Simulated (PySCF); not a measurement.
Match the calculated data to a structure.

All candidates are C7H8SSi.

| technique | computed result |
| --- | --- |
| Rotational structure | rotational constants A, B, C: 3.019, 0.442, 0.389 GHz [GFN2-xTB] |
| 13C NMR | chemical shifts (computed TMS as zero) by class: 241.5 (1 C), 173.7 (1 C), 135.4 (1 C), 110.8 (1 C), 104.1 (1 C), 45.9 (1 C), 21.1 (1 C) ppm [GIAO PBE0/pcSseg-1] |
| 1H NMR | chemical shifts (computed TMS as zero) by class: 7.49 (1 H), 5.15 (2 H), 3.15 (3 H), 2.07 (2 H) ppm [GIAO PBE0/pcSseg-1] |
| Dipole | 4.27 D [PBE0/pcSseg-1] |
| NMR, other nuclei | isotropic shieldings of nuclei other than C and H, by class: 381 (1 Si), -711 (1 S) ppm [GIAO PBE0/pcSseg-1] |

Electronic properties: PySCF, gas phase, density fitting. Levels stand in brackets. Geometry: GFN2-xTB; no solvent, vibrations or thermal averaging. NMR classes are plain means over equivalent atoms (diastereotopic ones count apart unless rotation or inversion swaps them), as if these changed places fast.

Question: Which candidate is it?
A. `C#CC#C[C@H]1C[SiH2]CS1`
B. `C#C[SiH2]/C(C#C)=C\SC`
C. `C#CC1(C#C)C[SiH2]CS1`
D. `C#CC(=C=S)[SiH2]C1CC1`
E. `CC(=S)C#CC1=CC[SiH2]1`

Answer: E. It is `CC(=S)C#CC1=CC[SiH2]1`. Numbering: `[CH3:1][C:2](=[S:3])[C:4]#[C:5][C:6]1=[CH:7][CH2:8][SiH2:9]1`. Its formula, C7H8SSi, gives 5 degrees of unsaturation: 1 ring and 4 π bonds in the structure found. 7 carbons fall into 7 classes; from least to most shielded: thiocarbonyl carbon [C2] (241.5 ppm), alkene CH carbon [C7] (173.7 ppm), fully substituted alkene carbon [C6] (135.4 ppm), alkyne carbon [C5] (110.8 ppm), alkyne carbon [C4] (104.1 ppm), methyl carbon [C1] (45.9 ppm), ring sp3 carbon bound to silicon [C8] (21.1 ppm). Hydrogen classes from least to most shielded: 1 H on an alkene CH carbon, C7 (7.49 ppm), 2 H on an SiH2 silicon, Si9 (5.15 ppm), 3 H on a methyl carbon, C1 (3.15 ppm), 2 H on an sp3 carbon bound to silicon, C8 (2.07 ppm). The other shieldings belong to: 381 ppm, SiH2 silicon [Si9]; -711 ppm, thiocarbonyl sulfur [S3]. By its constants the optimised geometry is an asymmetric top.

The others, at the same levels:
- `C#CC(=C=S)[SiH2]C1CC1` fails: it has 6 carbon classes against 7; its computed 13C shifts are 250.7 (1 C), 92.0 (1 C), 73.0 (1 C), 45.5 (1 C), 3.9 (2 C), -6.4 (1 C) ppm, 1H shifts are 4.50 (2 H), 2.64 (1 H), 0.76 (2 H), 0.34 (2 H), -0.22 (1 H) ppm and rotational constant A is 1.371 GHz (against 3.019 GHz).
- `C#CC#C[C@H]1C[SiH2]CS1` fails: its computed 13C shifts are 80.5 (1 C), 78.7 (1 C), 76.4 (1 C), 73.5 (1 C), 43.7 (1 C), 23.7 (1 C), 13.1 (1 C) ppm, 1H shifts are 4.64 (1 H), 4.36 (1 H), 3.99 (1 H), 2.63 (1 H), 1.98 (1 H), 1.53 (1 H), 1.53 (1 H), 1.37 (1 H) ppm and rotational constant A is 1.947 GHz (against 3.019 GHz).
- `C#C[SiH2]/C(C#C)=C\SC` fails: its computed 13C shifts are 169.7 (1 C), 112.4 (1 C), 103.9 (1 C), 89.4 (1 C), 87.4 (1 C), 85.0 (1 C), 22.4 (1 C) ppm, 1H shifts are 7.34 (1 H), 4.75 (2 H), 2.83 (1 H), 2.41 (3 H), 1.88 (1 H) ppm and rotational constant A is 1.234 GHz (against 3.019 GHz).
- `C#CC1(C#C)C[SiH2]CS1` fails: it has 5 carbon classes against 7; its computed 13C shifts are 87.5 (2 C), 80.2 (2 C), 45.7 (1 C), 33.0 (1 C), 16.6 (1 C) ppm, 1H shifts are 4.55 (2 H), 2.43 (2 H), 2.09 (2 H), 1.79 (2 H) ppm and rotational constant A is 1.694 GHz (against 3.019 GHz).

Each candidate is one conformer, not necessarily the lowest. The conformers computed, where there is a choice (atom-mapped SMILES and torsion angles):
- `[CH:1]#[C:2][C:3](=[C:4]=[S:5])[SiH2:6][CH:7]1[CH2:8][CH2:9]1`: C2–C3–Si6–C7 171°, C3–Si6–C7–C8 -163°
- `[CH:1]#[C:2][SiH2:3]/[C:4]([C:5]#[CH:6])=[CH:7]\[S:8][CH3:9]`: C2–Si3–C4–C5 -100°, C4–C7–S8–C9 178°

The conformers of `C#CC#C[C@H]1C[SiH2]CS1` and `C#CC1(C#C)C[SiH2]CS1` aren't listed.

Run times: 5 timed runs behind this (PBE0/pcSseg-1 NMR shielding; inputs of 17 atoms) needed 24 to 71 s of wall time each (median 49 s), on one thread of various AMD EPYC and Arm Neoverse processors. The hosts were shared with other jobs.
